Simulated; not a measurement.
Kinetic energies: the exact non-interacting value of the Kohn-Sham orbitals and orbital-free approximations, in hartree. Species: Og [Rn] 5f14 6d10 7s2 7p6; Pd [Kr] 4d10; Tc [Kr] 4d5 5s2; Pr26+ [Ar] 3d10 4s2 4p3. All-electron calculation, non-relativistic Kohn-Sham, r2SCAN, spin-polarised, spherical densities, point nucleus; meta-GGA in the generalised Kohn-Sham scheme. Program: a radial shooting solver on a logarithmic mesh with Libxc functionals. Every spin shell is full or empty, so the densities are truly spherical. Functionals are evaluated on that one density, not self-consistently.

functional           Og       Pd       Tc    Pr26+
exact           46323.2  4938.13  4204.96  8598.04
Thomas-Fermi      44436   4670.7   3972.9   8150.8
von Weizsacker    14391   2110.0   1838.6   3542.3
TF + vW           58826   6780.8   5811.5    11693
TF + vW/9         46035   4905.2   4177.2   8544.4
TF + vW/5         47314   5092.8   4340.6   8859.3
LC94              46339   4942.2   4208.9   8607.4
APBEK             46343   4945.2   4211.6   8611.6
Perdew 92         46038   4905.6   4177.6   8545.2
Thakkar           45913   4912.1   4184.3   8551.2
LKT               52698   5917.6   5062.3    10240
PG1               51273   5708.9   4880.5   9891.4

Time and hardware: 4 timed runs behind this took 0.2 to 0.47 s of wall time each, on one thread (processor not recorded).
